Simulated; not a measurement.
**Which isomer of C4H5BO gives these data?**

These gas-phase data were calculated for one isomer of C4H5BO at B3LYP-D3(BJ)/def2-SVP (harmonic, unscaled wavenumbers; equilibrium rotational constants with average atomic masses):

```
rotational constants            : 7.504, 3.445, 2.361 GHz
all wavenumbers above 1500 cm⁻¹ : 3838, 3213, 3196, 3172, 3159, 1646, 1604
```

Candidates:

(1) `OC1=CBC=C1`, a singlet
(2) `OB1C=CC=C1`, a singlet

Q: Which candidate do the data belong to?

A: Candidate (2). No mode falls between 2350 and 2900 cm⁻¹, where the B–H stretch of (1) would stand.

The same quantities for all candidates:

|  | rotational constants (GHz) | wavenumbers above 1500 cm⁻¹ | E above the lowest, B3LYP-D3(BJ)/def2-SVP (kcal/mol) |
| --- | --- | --- | --- |
| (1) | 7.813, 3.642, 2.484 | 3780, 3209, 3201, 3183, 2625, 1653, 1615 | 40.1 |
| (2) | 7.504, 3.445, 2.361 | 3838, 3213, 3196, 3172, 3159, 1646, 1604 | 0.0 |

Each candidate is one conformer. Programs: an electronic-structure code.

Time and hardware: 4 timed runs behind this (inputs of 11 atoms) needed 19 s to 2.6 min of wall time each, on 2 threads of Intel Xeon Platinum 8259CL (Skylake/Cascade Lake). The hosts were shared, and the program was a development build.
